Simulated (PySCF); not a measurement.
# Electron correlation in P⁺ (phosphorus, charge +1)

[Ne] 3s1 3p3, high-spin 5S determinant (an excited configuration). All numbers are calculated (PySCF 2.14, no relativity, point nucleus, in def2-TZVPPD (6s5p4d1f, 48 functions)). Frozen: [Ne]; 4 electrons correlated.

```tsv
level	correlation energy (mhartree)
CCSD	-31.77
(T)	-0.43
CCSD(T)	-32.20
```

Diagnostics: T1 = 0.0013, D1 = 0.0031, largest double amplitude 0.036.

Cost of the coupled-cluster step: of the order of 0.7 core-seconds, for 4 correlated electrons.
